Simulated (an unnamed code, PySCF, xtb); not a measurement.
Energy difference 2 R1 → P1, each structure at its B3LYP-D3(BJ)/def2-SVP stationary point, reached from a drawn start (curvature not checked).
R1: GaI3 (SMILES [I][Ga]([I])[I]), charge 0, multiplicity 1.
P1: Ga2I6 (SMILES [I][Ga-]1([I])[I+][Ga-]([I])([I])[I+]1), charge 0, multiplicity 1.

```
level                                                reaction energy (kcal/mol)
---------------------------------------------------  --------------------------
GFN2-xTB                                                                 -13.98
HF/def2-SVP                                                               -1.27
HF/def2-TZVPP                                                             -2.59
PBE/def2-TZVPP                                                           -14.10
PBE-D3(BJ)/def2-TZVPP                                                    -20.50
PBE-D4/def2-TZVPP                                                        -22.29
BLYP/def2-TZVPP                                                           -4.42
BLYP-D4/def2-TZVPP                                                       -20.30
r2SCAN-D4/def2-TZVPP                                                     -19.59
B3LYP-D3(BJ)/def2-TZVPP                                                  -20.71
B3LYP-D4/def2-TZVPP                                                      -20.74
PBE0/def2-TZVPP                                                          -15.12
PBE0-D4/def2-TZVPP                                                       -22.73
M06-2X/def2-TZVPP                                                        -18.43
wB97X-V/def2-TZVPP                                                       -18.94
MP2/def2-TZVPP                                                           -21.00
MP2/CBS(def2-TZVPP, def2-QZVPP)                                          -23.39
SCS-MP2/def2-SVP                                                         -13.65
SCS-MP2/def2-QZVPP                                                       -18.22
MP2/CBS(def2-TZVPP, def2-QZVPP) + ΔCCSD(T)/def2-SVP                      -20.51
```

P less R. No zero-point or thermal terms; no spin–orbit coupling.

Frozen-core correlation throughout. In cc and def2 sets filled d and f shells under p-block atoms count as core. CBS: X⁻³ extrapolation of the correlation energy, Hartree–Fock from the larger set.

Programs: unnamed code; PySCF for M06-2X and the D3/D4 terms; xtb for the GFN methods. No computed number here is a measurement. Elements past Kr take the def2 small-core potentials, without spin–orbit coupling.
